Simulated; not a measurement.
Two isomers of CH7NSiZn: A = `C[SiH2][NH][ZnH]`, B = `N[CH]([SiH3])[ZnH]`.

Isolated molecules relaxed with PBE0-D4/def2-TZVP; ΔE leaves out vibrations. CBS: MP2 limit from def2 TZ/QZ plus the TZ coupled-cluster correction, frozen cores. Functionals use def2-TZVPP. B3LYP here is the variant with VWN-RPA as its local correlation; programs differ in this. Scalar relativity is left out up to krypton. Each species was taken in one conformer, which may not be the lowest.

A:

```xyz
11

C     0.821   -1.209    0.051
Si   -0.778   -0.428    0.627
N    -0.864    1.164   -0.005
Zn    0.372    1.984   -1.063
H     0.867   -1.268   -1.041
H     0.908   -2.227    0.437
H     1.691   -0.649    0.406
H    -0.816   -0.448    2.122
H    -1.922   -1.279    0.178
H    -1.686    1.699    0.237
H     1.409    2.661   -1.947
```

B:

```xyz
11

N     0.027    0.711    1.467
C     0.509    0.071    0.226
Si   -0.449    0.705   -1.246
Zn    0.514   -1.906    0.235
H    -0.953    0.515    1.625
H     0.527    0.381    2.284
H     1.542    0.400    0.052
H    -0.376    2.184   -1.415
H    -1.890    0.340   -1.110
H     0.074    0.048   -2.478
H     0.474   -3.448    0.360
```

Problem. Which isomer does CCSD(T)/CBS put lower? Give the gap. (Best estimate.)

Solution. The program gave: A, by 215.1 kJ/mol.

Problem. Give E(B) − E(A) in kJ/mol with CCSD/def2-TZVPP, CCSD(T)/def2-TZVPP, MP2/def2-TZVPP, r2SCAN-D4, B3LYP, HF/def2-TZVPP, PBE0-D4. (Estimate.)

Solution. The calculation gave: CCSD/def2-TZVPP 216.6, CCSD(T)/def2-TZVPP 213.7, MP2/def2-TZVPP 221.4, r2SCAN-D4 211.4, B3LYP 206.6, HF/def2-TZVPP 228.3, PBE0-D4 201.5. None reverses the order clearly.

Largest T1 diagnostic: 0.014.

In def2-TZVPP, CCSD(T) changes the Hartree–Fock value by −14.7 kJ/mol (the triples alone add −3.0 kJ/mol) and MP2 by −7.0 kJ/mol. From PBE to PBE0 (25 % exact exchange), in def2-TZVPP and without D4, E(B) − E(A) moves by +10.5 kJ/mol.

Wall times of runs on species here (11 atoms): PBE0-D4/def2-TZVPP single point (2 runs), 2.9 to 4 s each; r2SCAN-D4/def2-TZVPP single point (2 runs), 3.4 to 6.5 s each; PBE0-D4/def2-TZVP relaxation (2 runs), 33 to 52 s each; PBE0-D4/def2-TZVP vibrational analysis, 2.6 min. They ran on 4 threads of Arm Neoverse V1 or Intel Xeon Platinum 8488C. The hosts were shared, and the program was a development build.
